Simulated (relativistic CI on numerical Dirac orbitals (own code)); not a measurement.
**Bk XVII: q coefficients and field-shift factors**

Computed by Dirac-Coulomb-Breit CI, orbitals from a KLI potential per configuration, derivatives by finite differences, unscaled Slater integrals, QED left out (own radial code, finite nucleus).

Configuration list (outside the closed core [Xe] 4f14 5d10): 5f 6s2, 6s2 6p, 5f 6s 6p, 5f3, 5f2 6s, 5f 6p2, 6s 6p2, 5f2 6p. Levels of other configurations are missing.

With x = (α/α₀)² − 1 an excitation energy changes as ω = ω₀ + qx; K = 2q/ω₀ is the relative enhancement. Terms are leading LS components, so labels can repeat. The field-shift factor is F = δν/δ⟨r²⟩ for the transition from the lowest level.

Lowest level 6s2 6p 2P°_1/2.

| Level | ω₀ (cm⁻¹) | q (cm⁻¹) | K | F (GHz/fm²) |
| --- | --- | --- | --- | --- |
| 5f 6s2 2F°_5/2 | 8690.2 | 407200 | 93.7 | -313 |
| 5f 6s2 2F°_7/2 | 26388.4 | 421000 | 31.9 | -306 |
| 6s2 6p 2P°_3/2 | 202618.3 | 300900 | 2.97 | -216 |
| 5f 6s 6p 4G_5/2 | 205440.3 | 467000 | 4.55 | -1700 |
| 5f 6s 6p 4G_7/2 | 221289.2 | 575100 | 5.2 | -1740 |
| 5f 6s 6p 4F_3/2 | 223765.0 | 605100 | 5.41 | -1780 |
| 6s 6p2 4P_1/2 | 224105.3 | 137400 | 1.23 | -1490 |
| 5f2 6s 4H_7/2 | 225188.0 | 754800 | 6.7 | -1900 |
| 5f 6s 6p 4D_5/2 | 228460.9 | 562500 | 4.92 | -1760 |
| 5f2 6s 4H_9/2 | 229777.4 | 833500 | 7.25 | -1930 |
| 5f 6s 6p 2F_7/2 | 230544.5 | 503400 | 4.37 | -1710 |
| 5f2 6s 4H_9/2 | 239320.2 | 690300 | 5.77 | -1820 |
| 5f2 6s 4F_3/2 | 241302.7 | 736200 | 6.1 | -1870 |

At this charge transitions that keep the count of f electrons are usually good to a few per cent. Terms inside the open d or f shell come out 10 to 20 % too wide with unscaled integrals. Levels that differ in their count of f electrons can be misplaced by several ten thousand cm⁻¹, since the correlation energy of f electrons is missing or only estimated; rates across such gaps can be off by orders of magnitude. The computed lowest level isn't the tabulated ground level, which NIST ASD gives as 5f 2F°5/2; for such ions that label comes from theory and may be the wrong one.
